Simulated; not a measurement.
`[NH2][Cd][OH]` + CH₃OH → `C[O][Cd][OH]` + NH₃  (ligand exchange at a Cd–N bond)

Isolated molecules relaxed with PBE0-D4/def2-TZVP; ΔE leaves out vibrations. CCSD(T)/CBS is the MP2 limit (def2-TZVPP, def2-QZVPP) plus CCSD(T) − MP2 in def2-TZVPP, frozen cores. This one scheme is used for every species. def2 core potentials past Kr. For Cd outer-core shells are correlated without core-valence functions, which leaves a few kJ/mol of doubt a bond. One conformer a species, not always the lowest.

```
          level  ΔE (kJ/mol)
  HF/def2-TZVPP        -10.1
CCSD/def2-TZVPP         -4.4
```

(1) What does CCSD(T)/CBS give? (Best estimate.)

(2) What do rigid-rotor, harmonic-oscillator terms from PBE0-D4/def2-TZVP frequencies (298.15 K, 1 bar) make of the CCSD(T)/CBS value? (An estimate is asked.)

Largest T1 diagnostic among the species: 0.017.

Results:

(1) Computed: -4.3 kJ/mol. The listed levels differ from it by -5.8, -0.1 kJ/mol.

(2) Computed: ΔZPE = -2.2 kJ/mol, ΔH = -4.4 kJ/mol, ΔS = -6 J/(mol·K), ΔG = -2.6 kJ/mol.

In def2-TZVPP, CCSD(T) changes the Hartree–Fock value by +5.7 kJ/mol (the triples alone add +0.0 kJ/mol) and MP2 changes it by +9.7 kJ/mol. From r2SCAN to r2SCAN0 (25 % exact exchange), in def2-TZVPP and without D4, ΔE moves by +3.4 kJ/mol.

CCSD(T)/CBS has its own doubt, a few kJ/mol and more with outer-core shells, so smaller differences from it don't rank the levels.

Wall-clock times of runs on species here (4 to 8 atoms): PBE0-D4/def2-TZVPP single point (4 runs), 0.46 to 1.7 s each; PBE0-D4/def2-TZVP vibrational analysis (4 runs), 7.5 to 56 s each. They ran on 2 to 4 threads of AMD EPYC 7R13 or Arm Neoverse V2 (where recorded). Some hosts were shared with other jobs. The program was a development build.
